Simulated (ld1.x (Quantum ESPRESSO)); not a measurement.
**Pseudopotential generation for fermium: ultrasoft, LDA (PZ), scalar-relativistic.**

Input for ld1.x (Quantum ESPRESSO) 7.5:

```
&input
   title='Fm', zed=100., rel=1, dft='PZ', iswitch=3,
   config='[Rn] 5f11 6d1 7s2 7p0',
   nld=3, rlderiv=3.30, eminld=-7.0, emaxld=5.0, deld=0.02
 /
 &inputp
   pseudotype=3, tm=.true., lloc=-2, rcloc=2.55,
   nlcc=.true., rcore=1.15,
   which_augfun='PSQ', rmatch_augfun_nc=.true.,
   file_pseudopw='Fm.UPF', file_wfcaegen='ae.wfc', file_wfcncgen='nc.wfc', file_beta='beta', file_chi='chi', file_wfcusgen='us.wfc'
 /
6
6S  1  0   2.00   0.00  1.60  1.95  0.0
7S  2  0   2.00   0.00  1.60  1.95  0.0
6P  2  1   6.00   0.00  2.05  2.55  0.0
7P  3  1   0.00   0.00  2.05  2.55  0.0
6D  3  2   1.00   0.00  2.75  3.05  0.0
6D  3  2   0.00   2.20  2.75  3.05  0.0
 &test
   configts(1)='6s2 6p6 6d1 7s2 7p0'
 /
```

Command:

```bash
ld1.x < Fm.in > Fm.out
```

Output (shortened: banner, matrices, multipoles, cross overlaps and the repeated all-electron block are left out):

```
[... start of the log left out ...]
     s(6D/6D) =  1.000000  <r> =   3.1833  <r2> =   12.6024  r(max) =   2.1594
     s(7S/7S) =  1.000000  <r> =   3.5858  <r2> =   14.6124  r(max) =   3.0263
     s(7P/7P) =  1.000000  <r> =   5.7288  <r2> =   38.0174  r(max) =   4.6289

     ------------------------ End of All-electron run ------------------------

     --------------------- Generating US pseudopotential ---------------------

      Generating local potential from pseudized AE potential:
      Matching radius rcloc =   2.5500
      Enforcing V''(0)=0 (lloc=-2)

      Local pseudo, rcloc= 2.572 Estimated cut-off energy=     4.94 Ry

      Computing core charge for nlcc:

       r > 1.16 : true rho core
       r < 1.16 : rho core = a sin(br)/r    a=  21.69  b=   2.26

      Integrated core pseudo-charge :  16.33
      Wfc-us  6S rcutus= 1.954  Estimated cut-off energy=    14.56 Ry
      Wfc-us  7S rcutus= 1.954  Estimated cut-off energy=    28.99 Ry
      Wfc-us  6P rcutus= 2.572  Estimated cut-off energy=    13.04 Ry
      Wfc-us  7P rcutus= 2.572  Estimated cut-off energy=    24.15 Ry
      Wfc-us  6D rcutus= 3.064  Estimated cut-off energy=    12.13 Ry
      Wfc-us  6D rcutus= 3.064  Estimated cut-off energy=    10.85 Ry

     Q pseudized with Bessel functions
     Expected ecutrho=     134.6898 due to l1=  0   l2=  2

 %%%%%%%%%%%%%%%%%%%%%%%%%%%%%%%%%%%%%%%%%%%%%%%%%%%%%%%%%%%%%%%%%%%%%%%%%%%%%%
     Error in routine chargeps (1):
     negative rho
 %%%%%%%%%%%%%%%%%%%%%%%%%%%%%%%%%%%%%%%%%%%%%%%%%%%%%%%%%%%%%%%%%%%%%%%%%%%%%%

     stopping ...
```

The run stopped because the spherical valence density built from the smooth waves and the augmentation charge turned negative at some radius.

The run took about 0.21 s on one core of a shared server CPU.
